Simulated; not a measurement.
One start relaxed at several levels (unnamed code in def2-TZVP; correlated levels with the program's default frozen cores; PBE unrestricted, r2SCAN unrestricted, B3LYP (VWN5) unrestricted, PBE0 unrestricted, CCSD(T) restricted): H4Si2, multiplicity 1.

```xyz
6

Si    -0.6259     0.0624     0.0099
Si     1.4878     0.7358    -0.0602
H     -0.8470    -0.7322     1.2452
H     -1.5316     1.1519     0.0014
H     -0.8969    -0.8106    -1.1809
H      2.4137    -0.4073    -0.0154
```
Charge 0, spin multiplicity 1.

CCSD(T) started from a stationary point reached with PBE0/def2-TZVP. Bonds are judged by distance (1.2 times the sum of covalent radii, 1.32 for bridging hydrogen, 1.5 where pieces are held stiffly; atoms across a flat four-ring of two O, N, S or halogen bridges, and doubly bridged s-block atoms, are not joined).

The multiplicity alone is fixed; the levels may sit in different spatial states.

```tsv
level	first stationary point	lowering from it (kcal/mol)	final structure	point group	Si–Si bonds (Å)	Si–H bonds (Å)	lowest mode (cm⁻¹)	rough cost (core-s, shared machine)
PBE	minimum	0.0	same bonds	C1	2.379	1.498 to 1.540	132	100
r2SCAN	minimum	0.0	same bonds	Cs	2.372	1.487 to 1.519	110	100
B3LYP (VWN5)	minimum	0.0	same bonds	Cs	2.402	1.486 to 1.524	36	100
PBE0	minimum	0.0	same bonds	Cs	2.382	1.489 to 1.525	59	100
CCSD(T)	minimum	0.0	same bonds	Cs	?	?	93	700 (from a pre-relaxed start)
```

Estimate the withheld CCSD(T) entries.


- CCSD(T), Si–Si bonds (Å): 2.398
- CCSD(T), Si–H bonds (Å): 1.485 to 1.520

No other multiplicity that converged ends lower.
PBE, B3LYP (VWN5): At the end point <S²> = 0.00.
r2SCAN: With <S²> = 0.39, this M_S = 0 solution mixes singlet and triplet and is not a pure singlet.
PBE0: <S²> is 0.10 against 0.00 for a pure state.
CCSD(T): The log notes that the restricted HF determinant, a minimum among restricted ones, is lowered by spin polarisation, as is common in HF with low-lying triplets, stretched bonds or diradicals.
